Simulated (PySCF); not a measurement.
Job file and geometry (Å, from GFN2-xTB) of an NMR shielding run on SMILES [SiH3][CH2][GaH][NH]C, C2H10GaNSi, PySCF 2.14.0, density-fitted response routines, GIAO PBE0/pcSseg-1 NMR shielding, non-relativistic, gas phase; density fitting, a coarse starting grid and PySCF grid level 2 are the driver's defaults:

```
$ OMP_NUM_THREADS=1 python probes_run.py task.json out

{"job": {"kind": "nmr", "xc": "PBE0", "basis": "pcSseg-1"}, "charge": 0, "multiplicity": 1}
C      3.098060    -0.278339     0.209148
N      1.809546     0.363413     0.452932
Ga     0.165370    -0.413140     0.252456
C     -1.555740     0.542110     0.717664
Si    -2.933783     0.046213    -0.495506
H      3.701295    -0.340938     1.122049
H      2.911093    -1.294530    -0.150628
H      3.678599     0.254930    -0.552156
H      1.936875     1.309763     0.797992
H      0.290372    -1.867014    -0.321727
H     -1.375063     1.621247     0.687043
H     -1.859379     0.295493     1.739319
H     -3.134503    -1.408621    -0.454845
H     -2.556546     0.456606    -1.857390
H     -4.180612     0.720796    -0.110712
```

**Question.** Write the output of this run.

**Answer.** 
```
coarse grid: 54032 points
cycle   1  E = -2350.4423505974  dE = -4.986e-01  |g| = 1.049e+00  |ddm| = 3.443e+00
cycle   2  E = -2350.2810024262  dE =  1.613e-01  |g| = 1.386e+00  |ddm| = 1.318e+00
cycle   3  E = -2350.5482311538  dE = -2.672e-01  |g| = 2.187e-01  |ddm| = 9.575e-01
cycle   4  E = -2350.5581946082  dE = -9.963e-03  |g| = 7.519e-02  |ddm| = 1.908e-01
cycle   5  E = -2350.5591814119  dE = -9.868e-04  |g| = 1.178e-02  |ddm| = 5.759e-02
cycle   6  E = -2350.5592173621  dE = -3.595e-05  |g| = 3.563e-03  |ddm| = 1.521e-02
cycle   7  E = -2350.5592201842  dE = -2.822e-06  |g| = 9.165e-04  |ddm| = 3.417e-03
final grid: 112344 points
cycle   8  E = -2350.5592312954  dE =  4.981e-08  |g| = 1.085e-03  |ddm| = 1.979e-03
cycle   9  E = -2350.5592310905  dE =  2.049e-07  |g| = 1.452e-03  |ddm| = 2.085e-03
cycle  10  E = -2350.5592315663  dE = -4.758e-07  |g| = 8.968e-05  |ddm| = 1.191e-03
cycle  11  E = -2350.5592315683  dE = -1.963e-09  |g| = 2.880e-05  |ddm| = 1.021e-04
cycle  12  E = -2350.5592315684  dE = -1.610e-10  |g| = 2.980e-06  |ddm| = 2.008e-05
converged SCF energy = -2350.5592315684

GIAO shielding tensors (ppm)
atom      isotropic    diamagn.    paramagn.     s11        s22        s33       span
  0 C      147.406     240.810     -93.404    121.962    135.816    184.439     62.477
  1 N      170.194     326.767    -156.574     72.652    217.576    220.352    147.700
  2 Ga    1279.349    2642.506   -1363.156   1203.222   1239.695   1395.131    191.909
  3 C      196.151     257.884     -61.733    180.544    201.695    206.213     25.669
  4 Si     422.300     878.739    -456.439    395.878    405.654    465.367     69.489
  5 H       28.396      26.639       1.757     23.204     26.088     35.896     12.691
  6 H       28.310      28.793      -0.483     24.090     27.571     33.269      9.179
  7 H       28.395      27.332       1.063     23.230     26.073     35.881     12.651
  8 H       28.917      34.836      -5.919     21.220     28.071     37.460     16.239
  9 H       26.160      30.564      -4.404     20.521     21.858     36.101     15.580
 10 H       31.730      33.057      -1.327     26.015     29.812     39.362     13.347
 11 H       31.861      31.401       0.460     26.128     29.166     40.290     14.161
 12 H       27.540      28.737      -1.197     23.962     26.119     32.539      8.577
 13 H       27.731      29.006      -1.274     24.055     26.262     32.876      8.821
 14 H       27.405      27.826      -0.421     23.623     25.054     33.538      9.914
```

Relativistic effects, spin–orbit coupling among them, are left out; they matter for Ga and for the light atoms bonded to it.

Size and cost of the density-fitted run: 166 basis functions, 21 s wall time on 1 thread of an Arm Neoverse V2, shared host; peak memory 0.71 GiB.
